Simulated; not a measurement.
`C#CN(C)[SiH3]` → `C#CN[SiH3]` + `[CH2]` (triplet)  (formal loss of a carbene)

Computed with an electronic-structure code on PBE0-D4/def2-TZVP structures; ΔE is electronic, products minus reactants. CCSD(T)/CBS adds triple-zeta CCSD(T) − MP2 to the extrapolated MP2 energy (def2 sets, frozen cores). This one scheme is used for every species. DFT in def2-TZVPP. HSE06 is defined as in plane-wave codes. Triplets are unrestricted, without spin–orbit coupling.

`C#CN(C)[SiH3]`:

Cartesian coordinates in Å:
```
C 0.816 0.207 2.384
C 0.367 0.074 1.274
N -0.133 -0.066 0.044
C -0.485 -1.419 -0.374
Si -0.017 1.269 -1.071
H 1.203 0.331 3.365
H 0.400 -2.057 -0.462
H -0.984 -1.377 -1.343
H -1.169 -1.868 0.349
H -0.331 2.516 -0.337
H -1.005 1.001 -2.147
H 1.336 1.389 -1.681
```

`C#CN[SiH3]`:

Cartesian coordinates in Å:
```
C 1.566 -1.165 -1.334
C 1.088 -0.475 -0.471
N 0.504 0.281 0.464
Si -1.216 0.544 0.543
H 1.999 -1.772 -2.091
H 1.120 0.701 1.141
H -1.415 1.435 1.712
H -1.708 1.190 -0.698
H -1.938 -0.738 0.733
```

`[CH2]` (triplet):

Z-matrix (Å, degrees):
```
C
H 1 1.079
H 1 1.079 2 134.9
```

| level | ΔE (kJ/mol) | difference from CCSD(T)/CBS |
| --- | --- | --- |
| PBE0-D4 | 403.5 | -1.9 |
| r2SCAN0-D4 | 378.0 | -27.4 |
| BHLYP-D4 | 388.1 | -17.3 |
| CAM-B3LYP-D4 | 404.0 | -1.4 |
| ωB97X-V | 417.1 | 11.7 |
| B2PLYP | 396.4 | -9.0 |
| HSE06 | 397.3 | -8.1 |
| BHLYP | 378.6 | -26.8 |
| HF/def2-SVP | 268.7 | -136.7 |
| HF/CBS(def2) | 257.3 | -148.1 |
| CCSD(T)/CBS | 405.4 | 0 |

Q: What do rigid-rotor, harmonic-oscillator terms from PBE0-D4/def2-TZVP frequencies (298.15 K, 1 bar) make of the CCSD(T)/CBS value? (Best estimate.)

A: Computed: ΔZPE = -29.3 kJ/mol, ΔH = +382.7 kJ/mol, ΔS = 163 J/(mol·K), ΔG = +334.2 kJ/mol. Open shells count their whole term as degenerate.

Largest T1 diagnostic among the species: 0.012.

The D4 term adds +12.8 kJ/mol with B3LYP and +6.9 kJ/mol with PBE0; it sums over pairs of atoms, weighted by their polarisabilities, and B3LYP, whose exchange is more repulsive, gets the larger term. From r2SCAN to r2SCAN0 (25 % exact exchange), in def2-TZVPP and without D4, ΔE moves by −5.1 kJ/mol.

CCSD(T)/CBS has its own doubt, a few kJ/mol and more with outer-core shells, so smaller differences from it don't rank the levels.

B3LYP here is the variant with VWN-RPA as its local correlation; programs differ in this.

Wall times of runs on species here (3 to 12 atoms): BHLYP-D4/def2-TZVPP single point (3 runs), 0.41 to 3.7 s each; PBE0-D4/def2-TZVPP single point (3 runs), 0.5 to 3.6 s each; B3LYP-D4/def2-TZVPP single point (3 runs), 0.66 to 5.5 s each; r2SCAN0-D4/def2-TZVPP single point (3 runs), 0.81 to 5.5 s each; PBE0-D4/def2-TZVP relaxation (3 runs), 2.4 to 32 s each; PBE0-D4/def2-TZVP vibrational analysis (3 runs), 1.9 s to 2.2 min each. They ran on 2 to 4 threads of AMD EPYC 7B13 or AMD EPYC 7R13. The hosts were shared with other jobs. The program was a development build.
